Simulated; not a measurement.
Molecular dynamics of C$_{3}$H$_{11}$ClSi

Input:

```yaml
crystal:
  periodic: [false, false, false]
  atoms:
    - { symbol: Si, position_ang: [0.1447, 0.047, 0.0367] }
    - { symbol: Cl, position_ang: [2.3644, 1.0717, -0.4308] }
    - { symbol: C, position_ang: [-1.0032, 1.1642, 1.0669] }
    - { symbol: C, position_ang: [0.1676, -1.8468, 0.2432] }
    - { symbol: C, position_ang: [-0.3599, 0.3368, -1.7948] }
    - { symbol: H, position_ang: [2.0404, 0.4862, 1.197] }
    - { symbol: H, position_ang: [1.239, 0.0672, 1.5647] }
    - { symbol: H, position_ang: [-1.2976, 0.6921, 1.9984] }
    - { symbol: H, position_ang: [-0.5163, 2.1021, 1.3126] }
    - { symbol: H, position_ang: [-1.9067, 1.3973, 0.5129] }
    - { symbol: H, position_ang: [0.0725, -2.1577, 1.2778] }
    - { symbol: H, position_ang: [-0.6495, -2.2924, -0.3139] }
    - { symbol: H, position_ang: [1.092, -2.2627, -0.1418] }
    - { symbol: H, position_ang: [0.3, -0.1927, -2.4782] }
    - { symbol: H, position_ang: [-0.3127, 1.3911, -2.0575] }
    - { symbol: H, position_ang: [-1.3748, -0.0033, -1.9933] }
magnetization:
  spin_polarized: true
basis:
  gaussian: { orbitals: STO-3G }
hamiltonian:
  xc: b3lyp
  dispersion: d4
md:
  timestep: 0.5
  n_steps: 150
  ensemble: nve
  temperature: 600.0
  initial_velocities: maxwell_boltzmann
  seed: 674251
```

Run as:

```bash
$ dft run input.yaml --threads 1 --pin off --max-ram 2048MiB --backend cpu --events-out ev --progress --plain --runs-dir out
```

It starts from a rough guess of a transition structure, not a stationary point.

Output, in part (step lines, the closing report, with atoms numbered from 0):

```
md step     0: t =     0.00 fs  T =   600.0 K  F+E_penalty+E_count = -23424.46885062 eV  E_kin = 1.085784 eV  conserved = -23423.38306662 eV  (23 SCF iters)
[... lines left out ...]
Total energy: -23425.61034413 eV, -860.8753016976 hartree
Atom 0 at     0.018841     0.134124    -0.441045 Å, force     2.534291     0.612565    -0.471387 eV/Å
Atom 1 at     2.183379     0.982306    -0.276895 Å, force    -2.103768    -0.760507    -0.785021 eV/Å
Atom 2 at    -0.640297     1.186976     0.970122 Å, force    -3.753489     0.543254    -1.773724 eV/Å
Atom 3 at     0.495083    -1.579846     0.405260 Å, force    -2.037540     0.356032    -2.559879 eV/Å
Atom 4 at    -0.748315     0.383874    -2.369174 Å, force     0.819321    -3.624664     2.179307 eV/Å
Atom 5 at     4.068924    -1.563523     8.596391 Å, force     1.037172    -2.988019     3.507398 eV/Å
Atom 6 at     4.262610    -2.121645     9.251593 Å, force    -1.037200     2.988079    -3.507605 eV/Å
Atom 7 at    -0.254191     0.805941     1.902981 Å, force     0.357298     0.155552     0.677549 eV/Å
Atom 8 at    -0.457650     2.268541     0.793993 Å, force     0.368309    -0.574361     0.458532 eV/Å
Atom 9 at    -1.803062     1.105841     0.982225 Å, force     2.105710    -0.003471     0.298629 eV/Å
Atom 10 at     1.189380    -1.321744     1.213089 Å, force    -0.239057    -0.421419     0.183673 eV/Å
Atom 11 at    -0.430316    -2.166752     0.667778 Å, force     0.957024     0.768863     0.562569 eV/Å
Atom 12 at     0.967029    -2.194487    -0.378817 Å, force     0.522502     0.065663     0.403711 eV/Å
Atom 13 at     0.033540    -0.019106    -3.066061 Å, force    -0.608672     0.247894     0.512305 eV/Å
Atom 14 at    -0.920838     1.404841    -2.629680 Å, force    -0.412376     1.338586     0.053751 eV/Å
Atom 15 at    -1.694326    -0.267561    -2.490275 Å, force     1.490473     1.295952     0.260193 eV/Å
Dipole moment:    -0.842654    -0.339799    -0.175281 e Å
```

The steps, from the saved trajectory:

| time (fs) | T (K) | potential energy less start (eV) | conserved less start (meV/atom) |
| --- | --- | --- | --- |
| 0 | 600 | 0.000 | 0.00 |
| 2.5 | 849 | -0.457 | -0.37 |
| 5 | 1053 | -0.831 | -0.78 |
| 7.5 | 901 | -0.537 | 0.52 |
| 10 | 1396 | -1.459 | -1.14 |
| 12.5 | 1365 | -1.396 | -0.73 |
| 15 | 1271 | -1.209 | 0.30 |
| 17.5 | 1491 | -1.611 | 0.02 |
| 20 | 1784 | -2.150 | -0.38 |
| 22.5 | 1709 | -2.006 | 0.10 |
| 25 | 1647 | -1.880 | 0.96 |
| 27.5 | 1605 | -1.814 | 0.27 |
| 30 | 1742 | -2.076 | -0.60 |
| 32.5 | 1643 | -1.901 | -0.82 |
| 35 | 1351 | -1.352 | 0.49 |
| 37.5 | 1633 | -1.883 | -0.86 |
| 40 | 1734 | -2.061 | -0.58 |
| 42.5 | 1715 | -2.015 | 0.13 |
| 45 | 1721 | -2.013 | 1.02 |
| 47.5 | 1852 | -2.266 | -0.02 |
| 50 | 1846 | -2.258 | -0.19 |
| 52.5 | 1813 | -2.201 | -0.37 |
| 55 | 1541 | -1.694 | 0.53 |
| 57.5 | 1856 | -2.291 | -1.10 |
| 60 | 1740 | -2.076 | -0.75 |
| 62.5 | 1484 | -1.595 | 0.24 |
| 65 | 1417 | -1.470 | 0.51 |
| 67.5 | 1527 | -1.681 | -0.20 |
| 70 | 1439 | -1.518 | 0.01 |
| 72.5 | 1350 | -1.351 | 0.39 |
| 75 | 1234 | -1.141 | 0.41 |

All steps were run. The conserved energy stayed within 1.2 meV per atom of its start (net change 0.41 meV per atom), so there is no drift, though single steps change it by up to 23 meV in the whole system, a sign of fast motions only just resolved. The kinetic energy rose, since the run started high on the potential surface and went downhill. It ends in pieces (C3H9ClSi + H2), so much of that is their flight and rotation, not heat. A run of 0.075 ps of so small a system gives no equilibrium averages. The orbitals were unrestricted but ended closed-shell. Limits of this set-up: minimal basis.

The planned step would form Si1–H7, Cl2–H6 and break Si1–Cl2, H6–H7. These pairs go: Si1–H7 1.88 → 10.82 Å, Cl2–H6 1.76 → 9.42 Å, Si1–Cl2 2.49 → 2.33 Å, H6–H7 0.98 → 0.88 Å. In the last frame they stand as before the step (other bonds may differ from the relaxed reactants and products). It ends as C3H9ClSi + H2. Pairs count as bonded within 1.25 times the sum of covalent radii (0.12 Å more for H–H).

Last frame:

```xyz
16
Properties=species:S:1:pos:R:3
Si 0.019 0.134 -0.441
Cl 2.183 0.982 -0.277
C -0.640 1.187 0.970
C 0.495 -1.580 0.405
C -0.748 0.384 -2.369
H 4.069 -1.563 8.596
H 4.263 -2.122 9.252
H -0.254 0.806 1.903
H -0.458 2.268 0.794
H -1.803 1.106 0.982
H 1.189 -1.322 1.213
H -0.430 -2.167 0.668
H 0.967 -2.195 -0.379
H 0.034 -0.019 -3.066
H -0.921 1.405 -2.630
H -1.694 -0.268 -2.490
```

The run took 7.7 min on 1 thread of Intel(R) Xeon(R) 6975P-C (Granite Rapids), on a shared host, peak memory 0.19 GiB.
